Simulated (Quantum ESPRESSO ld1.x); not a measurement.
These are the eigenvalues of the occupied orbitals of an atom or ion with whole-number occupations (hartree). All-electron calculation, Dirac Kohn-Sham, LDA (Slater exchange, Perdew-Zunger correlation), spin-unpolarised, spherical densities, point nucleus. Program: ld1.x of Quantum ESPRESSO 7.5.

orbital  eigenvalue
1s1/2      -3819.94
2s1/2      -701.357
2p1/2      -675.359
2p3/2      -562.411
3s1/2      -173.947
3p1/2      -162.150
3p3/2      -136.443
3d3/2      -117.438
3d5/2      -112.106
4s1/2      -42.6607
4p1/2      -37.4279
4p3/2      -30.8737
4d3/2      -22.4460
4d5/2      -21.2290
4f5/2      -10.1849
4f7/2      -9.88231
5s1/2      -8.91139
5p1/2      -6.96168
5p3/2      -5.51358
5d3/2      -2.69118
5d5/2      -2.48615
6s1/2      -1.32323
6p1/2      -0.80617
6p3/2      -0.59562
7s1/2      -0.14695
7p1/2      -0.06767

Which element is it, and in what charge state? The configuration may be excited. Open shells, if any, fill j = l - 1/2 first.

Answer. Z = 88, radium, charge 0: Ra in [Rn] 7s1 7p1. The list shows which subshells hold electrons but not how many an open one holds; the 1s level, -3819.9 hartree, gives Z - s = 87.4 by -(Z - s)^2/2, which with screening and relativity narrows Z to a few neighbours, and the depths of the outer levels then fix element, charge and occupations together.

The calculation behind this took 0.85 s on one thread (processor not recorded).
